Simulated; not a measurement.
Results of a calculation; reference values are marked as such.
Species: Pm IV. Configuration: [Xe] 4f4. Code: a radial shooting solver on a logarithmic mesh with Libxc functionals. Model: scalar-relativistic Kohn-Sham, PBEsol, spin-unpolarised, spherical densities, point nucleus.

Radial electron density D(r) = 4 pi r^2 rho(r):

```
   r/bohr * D(r) (the largest magnitude, 107, reaches the edge; | marks zero)
  0.00367 |            *
 0.004934 |                  *
 0.006688 |                         *
 0.008991 |                                 *
  0.01209 |                                      *
  0.01638 |                                         *
  0.02203 |                                      *
  0.02961 |                                    *
  0.04014 |                                       *
  0.05396 |                                                *
  0.07255 |                                                      *
  0.09832 |                                               *
   0.1322 |                                        *
   0.1792 |                                              *
   0.2409 |                                          *
   0.3238 |                       *
   0.4389 |                  *
   0.5901 |                     *
   0.7933 |            *
    1.075 |      *
    1.446 |    *
    1.944 | *
    2.634 *
    3.541 *
    4.799 *
```

D(r) has 4 maxima, at r = 0.0161, 0.0714, 0.200, 0.553 bohr, and minima at 0.0308, 0.132, 0.399 bohr, inside which lie 1.94, 11.18, 29.08 electrons.

Time and hardware: the run behind this took 0.15 s on one thread (processor not recorded).
